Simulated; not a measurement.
Results of a calculation; reference values are marked as such.
Dispersion coefficients C6 (hartree bohr^6) between ground-configuration atoms and ions, from the Casimir-Polder integral (3/pi) of alpha_A(iw) alpha_B(iw). Code: a radial shooting solver on a logarithmic mesh with Libxc functionals. Model: scalar-relativistic Kohn-Sham, LB94 model potential, spin-polarised, spherical densities, finite nucleus; Fermi nuclear charge, rms radius of each element as measured or else 0.836 A^(1/3) + 0.57 fm. Response by self-consistent Sternheimer equations with the Hartree and adiabatic LDA kernel, the relativistic mass of each level held fixed and spin-orbit coupling left out.

| C6 | Ar | K+ | Ca2+ | Sc3+ | Ti4+ | V5+ | Cr6+ | Mn7+ | Fe8+ |
|---|---|---|---|---|---|---|---|---|---|
| Ar | 67.03 |  |  |  |  |  |  |  |  |
| K+ | 40.17 | 24.79 |  |  |  |  |  |  |  |
| Ca2+ | 26.39 | 16.63 | 11.34 |  |  |  |  |  |  |
| Sc3+ | 18.41 | 11.79 | 8.134 | 5.894 |  |  |  |  |  |
| Ti4+ | 13.41 | 8.691 | 6.058 | 4.425 | 3.345 |  |  |  |  |
| V5+ | 10.10 | 6.609 | 4.643 | 3.415 | 2.596 | 2.025 |  |  |  |
| Cr6+ | 7.809 | 5.150 | 3.642 | 2.694 | 2.058 | 1.612 | 1.288 |  |  |
| Mn7+ | 6.169 | 4.095 | 2.912 | 2.165 | 1.661 | 1.306 | 1.047 | 0.8528 |  |
| Fe8+ | 4.961 | 3.311 | 2.366 | 1.766 | 1.360 | 1.073 | 0.8624 | 0.7045 | 0.5834 |

Static polarisabilities (bohr^3): Ar ([Ar]) 11.45, K+ ([Ar]) 5.741, Ca2+ ([Ar]) 3.392, Sc3+ ([Ar]) 2.204, Ti4+ ([Ar]) 1.525, V5+ ([Ar]) 1.105, Cr6+ ([Ar]) 0.8285, Mn7+ ([Ar]) 0.6384, Fe8+ ([Ar]) 0.5029. The combination rule 2 Ca Cb / ((alpha_b/alpha_a) Ca + (alpha_a/alpha_b) Cb) gives 2.161 for Mn7+-Sc3+, against 2.165 from the integral.

Timing: 9 timed runs behind this took 0.43 to 3.3 s of wall time each (median 0.44 s), on one thread (processor not recorded).
